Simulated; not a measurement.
The same substitution along the group F, Cl, Br.

Isolated molecules relaxed with PBE0-D4/def2-TZVP; ΔE leaves out vibrations. CCSD(T)/CBS is the MP2 limit (def2-TZVPP, def2-QZVPP) plus CCSD(T) − MP2 in def2-TZVPP, frozen cores. Functionals use def2-TZVPP. def2 core potentials past Kr. For Br, Sn outer-core shells are correlated without core-valence functions, which leaves a few kJ/mol of doubt a bond. Scalar relativity is left out up to krypton. Each species was taken in one conformer, which may not be the lowest.

```json
{"reaction": "`CO[Si](C)(O)F` + `C[O][SnH2][SH]` → `C[O][SnH2][S]C` + `CO[SiH](O)F`", "CCSD(T)/CBS(def2) (kJ/mol)": "67"}
{"reaction": "`CO[Si](C)(O)Cl` + `C[O][SnH2][SH]` → `C[O][SnH2][S]C` + `CO[SiH](O)Cl`", "CCSD(T)/CBS(def2) (kJ/mol)": "69"}
{"reaction": "`CO[Si](C)(O)Br` + `C[O][SnH2][SH]` → `C[O][SnH2][S]C` + `CO[SiH](O)Br`", "CCSD(T)/CBS(def2) (kJ/mol)": "?"}
```

Q: Fill in the missing values. (Best estimate.)

A: Computed: `CO[Si](C)(O)Br` + `C[O][SnH2][SH]` → `C[O][SnH2][S]C` + `CO[SiH](O)Br`: +70.1 kJ/mol.

Largest T1 diagnostic: 0.013, for `C[O][SnH2][SH]`.

Wall-clock time of a run on species here: PBE0-D4/def2-TZVP vibrational analysis, 1.8 min. It ran on 4 threads (processor not recorded). Development build of the program.
